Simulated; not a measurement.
The thorium ion Th4+, 86 electrons, occupied as [Xe] 4f14 5d10 6s1.75 6p6 7s0.25 (fractional occupations, a model configuration).

Calculated with a radial shooting solver on a logarithmic mesh with Libxc functionals: scalar-relativistic Kohn-Sham, PBEsol, spin-polarised, spherical densities, finite nucleus; open shells are filled with parallel spins first (spin-orbit coupling, left out, can overturn this in heavy ions); Fermi nuclear charge, rms radius 5.7848 fm.

Energy parts (eV):
part                       energy
total                  -719035.64
kinetic                 837108.22
electron-nucleus      -1809597.81
Hartree                 265581.64
exchange-correlation    -12127.70

Orbitals (lengths in bohr, moments of r in powers of bohr; r(max) is where P^2 peaks; r(90%) holds 90 % of the orbital's charge):
orbital  occ.  eigenvalue (eV)    r(max)  r(90%)   <1/r>
1s up       1        -109909.8  0.008456  0.0261   117.9
1s down     1        -109909.8  0.008456  0.0261   117.9
2s up       1        -20413.03   0.04998  0.0925   27.77
2s down     1        -20413.02   0.04998  0.0925   27.77
2p up       3        -17103.70   0.04243  0.0897   23.48
2p down     3        -17103.69   0.04243  0.0897   23.48
3s up       1        -5142.865    0.1413   0.224   10.26
3s down     1        -5142.852    0.1413   0.224   10.26
3p up       3        -4218.308    0.1435   0.234   9.043
3p down     3        -4218.295    0.1435   0.234   9.043
3d up       5        -3385.451    0.1171   0.220   8.412
3d down     5        -3385.438    0.1171   0.220   8.412
4s up       1        -1318.957    0.3150   0.475   4.468
4s down     1        -1318.938    0.3150   0.475   4.468
4p up       3        -1016.444    0.3356   0.515   3.953
4p down     3        -1016.422    0.3356   0.515   3.953
4d up       5        -701.7411    0.3391   0.549   3.570
4d down     5        -701.7170    0.3391   0.549   3.570
4f up       7        -364.7267    0.2961   0.576   3.221
4f down     7        -364.7020    0.2961   0.576   3.221
5s up       1        -317.8805    0.6597   0.984   1.996
5s down     1        -317.8362    0.6597   0.984   1.996
5p up       3        -225.4789    0.7323    1.12   1.727
5p down     3        -225.4235    0.7323    1.12   1.727
5d up       5        -125.7191    0.8337    1.35   1.423
5d down     5        -125.6212    0.8335    1.35   1.424
6s up       1         -79.7935     1.404    2.13  0.8698
6s down  0.75         -79.5462     1.404    2.13  0.8700
6p up       3         -56.2719     1.651    2.55  0.7178
6p down     3         -56.0216     1.651    2.55  0.7180
7s up    0.25         -29.8019     2.984    4.38  0.4104
7s down     0         -29.4351     2.984    4.35  0.4125

The highest occupied level is 7s up at -29.802 eV. The electron density at the nucleus is 5.72e+06 e/bohr^3 (large components only). Spin moment in Bohr magnetons: 0.5. The spin density at the nucleus is 365.9 e/bohr^3 (1s 1.0, 2s 0.3, 3s 0.1, 4s -0.1, 5s -0.1, 6s 293.7, 7s 70.9).

Timing: the run behind this needed 0.29 s of wall time on one thread (processor not recorded).
